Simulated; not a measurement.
Calculation: frozen-core SC-NEVPT2@CASSCF(2e,2o)/cc-pVTZ // PBE0-D3(BJ)/def2-TZVP.

Input:
```yaml
crystal:
  periodic: [false, false, false]
  atoms:
    - { symbol: O, position_ang: [-0.956228, 0.904149, 0.800969] }
    - { symbol: C, position_ang: [-1.051717, -0.131315, 0.165207] }
    - { symbol: Si, position_ang: [0.559546, -0.928152, -0.442001] }
    - { symbol: O, position_ang: [1.823212, -0.003238, 0.043363] }
    - { symbol: H, position_ang: [-1.99978, -0.632268, -0.079237] }
    - { symbol: H, position_ang: [1.62497, 0.790824, 0.549847] }
basis:
  gaussian: { orbitals: cc-pVTZ }
correlation:
  method: sc_nevpt2
  active_space: { window: { electrons: 2, orbitals: 2 } }
magnetization:
  spin_polarized: false
  initial_magnetization: 2
```

Output:

```
Functional definition: HF
909 factors; integrals over basis functions are off by at most 1.0e-3 eV
mean field evaluation 1: about -12994.3615 eV, gradient 4.5e1 eV
mean field evaluation 2: about -12994.3727 eV, gradient 4.5e1 eV
mean field evaluation 4: about -12998.4306 eV, gradient 1.1e1 eV
mean field evaluation 8: about -12998.8091 eV, gradient 1.3e0 eV
mean field evaluation 16: about -12999.2665 eV, gradient 1.3e-6 eV
mean field -12999.26645261 eV, -477.7142309141 hartree, gradient 1.9e-6 eV, S^2 2.000000; 1 other end points of the search recorded, 0 dependent functions left out
reference -12999.26645261 eV, -477.7142309141 hartree; 20, 18 occupied and 132, 134 virtual orbitals, 909 factors
state -12999.26645261 eV, -477.7142309141 hartree
state -12999.26645261 eV, -477.7142309141 hartree; corrected -13018.46069359 eV, -478.4196062598 hartree
Total energy: -13018.46069359 eV, -478.4196062598 hartree
```
